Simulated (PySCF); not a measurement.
PySCF was given this input:
```python
from pyscf import gto, scf

mol = gto.Mole()
mol.atom = '''
    C     0.00115726    0.01003220    0.11038988
    C     0.01388675    0.12038277    1.32463807
    C    -0.01295680   -0.11232118   -1.23593195
    H     0.02483153    0.21526197    2.36864642
    H     0.90225786   -0.24555186   -1.78366465
    H    -0.93961264   -0.07827287   -1.77955781
'''
mol.basis = 'def2-svp'
mol.spin = 1
mol.verbose = 4
mol.build()

mf = scf.UHF(mol)
mf.kernel()
```

**Question.** What does this run give for the nuclear repulsion energy, <S^2>, total energy, dipole moment, Mulliken (on the basis functions themselves) charges in atom order?

**Answer.** 
```
Property                                                                                                            Result
------------------------------------------------------------------  ------------------------------------------------------
nuclear repulsion energy                                                                                        53.8286 Eh
<S^2>                                                                                                                0.960
total energy                                                                                                -115.165732 Ha
dipole moment                                                                                                       0.13 D
Mulliken (on the basis functions themselves) charges in atom order  C1 0.11, C2 -0.26, C3 -0.09, H4 0.07, H5 0.08, H6 0.08
```

These values belong to the state on which the SCF converged, which isn't shown to be the lowest.
